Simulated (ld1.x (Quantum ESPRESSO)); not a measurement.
## U, TM: configuration errors across variants

* Element: U
* Generator: ld1.x (Quantum ESPRESSO) 7.5
* Type: norm-conserving Troullier–Martins (Kleinman–Bylander form)
* Functional: PW91
* Relativity: fully relativistic
* Frozen core: [Xe] 4f14 5d10 6s2
* Valence charge: 12
* Reference configuration: 5f3 6p6 6d1 7s2 7p0
* Partial waves: 6p (bound): rc 2.55 bohr; 6d (bound): rc 2.90 bohr; 5f (bound): rc 1.70 bohr; 7s (bound): rc 3.65 bohr
* Local potential: the s channel
* Core correction: a·sin(br)/r model core inside 1.70 bohr

Open shells are filled in proportion to 2j + 1 (rel_dist='average').

All-electron excitation energies from the reference (eV): (1) 5f3 6p6 6d1 7s1 7p0 6.762; (2) 5f3 6p6 6d1 7s0 7p0 18.846; (3) 5f3 6p6 6d0 7s0 7p0 37.031; (4) 5f3 6p5 6d1 7s2 7p0 28.426; (5) 5f3 6p6 6d2 7s1 7p0 1.970; (6) 5f3 6p6 6d2 7s0 7p0 8.267; (7) 5f3 6p6 6d1.5 7s1.5 7p0 0.969.

Errors AE − PS in meV (a dash: test not solved or not reliable):

| change | (1) | (2) | (3) | (4) | (5) | (6) | (7) | bound ghosts |
| --- | --- | --- | --- | --- | --- | --- | --- | --- |
| base | -3.8 | -30 | -44 | -131 | -11 | -35 | -3.0 | none |
| wave 7s (bound): rc 3.65 bohr becomes 7s (bound): rc 2.40 bohr | +15 | -18 | -33 | +313 | -14 | -33 | -3.6 | not determined |
| wave 7s (bound): rc 3.65 bohr becomes 7s (bound): rc 3.20 bohr | -3.5 | -29 | -45 | -122 | -10 | -33 | -2.8 | none |
| wave 7s (bound): rc 3.65 bohr becomes 7s (bound): rc 3.62 bohr | -4.0 | -30 | -42 | -134 | -11 | -36 | -3.1 | none |
| wave 7s (bound): rc 3.65 bohr becomes 7s (bound): rc 4.10 bohr | -2.8 | -34 | -73 | -99 | -7.5 | -27 | -2.0 | none |
| wave 7s (bound): rc 3.65 bohr becomes 7s (bound): rc 4.96 bohr | -2.4 | -99 | -281 | +51 | +7.8 | -8.3 | +2.2 | none |

Problem. Give the same row for: wave 7s (bound): rc 3.65 bohr becomes 7s (bound): rc 5.30 bohr.

Solution. -4.2, -156, -424, +127, +15, -8.9, +4.1; bound ghosts: none.

Cost: 7 timed runs behind this took 3.3 to 4.8 s of wall time each (median 3.4 s), on one thread (processor not recorded).
